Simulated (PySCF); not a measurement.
Species: C₄H₈FNSi₂.
Atom-mapped SMILES: `[N:1]#[C:2][C@@H:3]1[CH2:4][SiH2:5][SiH2:6][C@H:7]1[F:8]` (hydrogens: H9 on C3; H10, H11 on C4; H12, H13 on Si5; H14, H15 on Si6; H16 on C7)

The same species was optimised twice, with GFN2-xTB and with PBE0-D3(BJ)/def2-SVP (PySCF), and the same property calculations (PySCF, gas phase) were run on both structures.

```json
{"coordinate": "Si5–Si6 (Å)", "GFN2-xTB": "2.319", "PBE0-D3(BJ)/def2-SVP": "2.344", "change": "+0.025"}
{"coordinate": "C2–C3 (Å)", "GFN2-xTB": "1.441", "PBE0-D3(BJ)/def2-SVP": "1.462", "change": "+0.021"}
{"coordinate": "N1≡C2 (Å)", "GFN2-xTB": "1.144", "PBE0-D3(BJ)/def2-SVP": "1.158", "change": "+0.014"}
{"coordinate": "C4–Si5 (Å)", "GFN2-xTB": "1.921", "PBE0-D3(BJ)/def2-SVP": "1.915", "change": "-0.006"}
{"coordinate": "C7–F8 (Å)", "GFN2-xTB": "1.390", "PBE0-D3(BJ)/def2-SVP": "1.385", "change": "-0.005"}
{"coordinate": "C3–C4 (Å)", "GFN2-xTB": "1.539", "PBE0-D3(BJ)/def2-SVP": "1.543", "change": "+0.004"}
{"coordinate": "C3–C7 (Å)", "GFN2-xTB": "1.537", "PBE0-D3(BJ)/def2-SVP": "1.541", "change": "+0.004"}
{"coordinate": "Si6–C7 (Å)", "GFN2-xTB": "1.941", "PBE0-D3(BJ)/def2-SVP": "1.941", "change": "0.000"}
{"coordinate": "C2–C3–C4 (°)", "GFN2-xTB": "110.1", "PBE0-D3(BJ)/def2-SVP": "111.4", "change": "+1.3"}
{"coordinate": "C3–C7–F8 (°)", "GFN2-xTB": "107.7", "PBE0-D3(BJ)/def2-SVP": "106.8", "change": "-0.9"}
{"coordinate": "C3–C7–Si6 (°)", "GFN2-xTB": "110.1", "PBE0-D3(BJ)/def2-SVP": "109.2", "change": "-0.9"}
{"coordinate": "Si6–C7–F8 (°)", "GFN2-xTB": "108.9", "PBE0-D3(BJ)/def2-SVP": "108.1", "change": "-0.8"}
{"coordinate": "N1–C2–C3 (°)", "GFN2-xTB": "179.2", "PBE0-D3(BJ)/def2-SVP": "178.5", "change": "-0.7"}
{"coordinate": "C2–C3–C7 (°)", "GFN2-xTB": "108.8", "PBE0-D3(BJ)/def2-SVP": "109.3", "change": "+0.5"}
{"coordinate": "C4–Si5–Si6 (°)", "GFN2-xTB": "93.9", "PBE0-D3(BJ)/def2-SVP": "93.4", "change": "-0.5"}
{"coordinate": "C4–C3–C7 (°)", "GFN2-xTB": "111.5", "PBE0-D3(BJ)/def2-SVP": "111.0", "change": "-0.5"}
```

Rotational constants: A = 1578, B = 1372, C = 1112 MHz (GFN2-xTB) against A = 1579, B = 1352, C = 1117 MHz (PBE0-D3(BJ)/def2-SVP). Point groups within 0.08 Å: C1 and C1.

On the GFN2-xTB structure: lowest singlet, TDDFT (eV) 6.56 [wB97X-D/def2-SVPD]; isotropic polarisability (au) 100.4 [wB97X-D/def2-SVPD]; HOMO (eV) -10.08 [wB97X-D/def2-SVPD]; LUMO (eV) 1.12 [wB97X-D/def2-SVPD]; dipole (D) 2.35 [wB97X-D/def2-SVPD].

Question: What do these properties become on the PBE0-D3(BJ)/def2-SVP structure?

Answer: 
| property | level | on GFN2-xTB | on PBE0-D3(BJ)/def2-SVP | change |
| --- | --- | --- | --- | --- |
| lowest singlet, TDDFT (eV) | wB97X-D/def2-SVPD | 6.56 | 6.49 | -0.07 |
| isotropic polarisability (au) | wB97X-D/def2-SVPD | 100.4 | 102.3 | +1.9 |
| HOMO (eV) | wB97X-D/def2-SVPD | -10.08 | -9.88 | +0.20 |
| LUMO (eV) | wB97X-D/def2-SVPD | 1.12 | 1.20 | +0.08 |
| dipole (D) | wB97X-D/def2-SVPD | 2.35 | 2.34 | -0.01 |
| energy, GFN2-xTB geometry as zero (kcal/mol) | wB97X-D/def2-SVPD | 0.0 | -2.2 | -2.2 |

The heavy atoms differ by 0.033 Å rms after alignment. Among bonds between heavy atoms Si5–Si6 changes most (+0.025 Å). Changes are differences of the printed values. Neither structure is proved a minimum here.

Note: wB97X-D ran without an empirical dispersion term, which enters the total energy and its gradient alone.

Wall times with 16 atoms in the input: PBE0-D3(BJ)/def2-SVP geometry optimisation, 67 s; TDDFT wB97X-D/def2-SVPD (2 runs), 73 s to 2.1 min each. They ran on one thread of Arm Neoverse V1 (where recorded). The times give a sense of scale, and aren't a controlled comparison. Some hosts were shared with other jobs, which can slow a run.
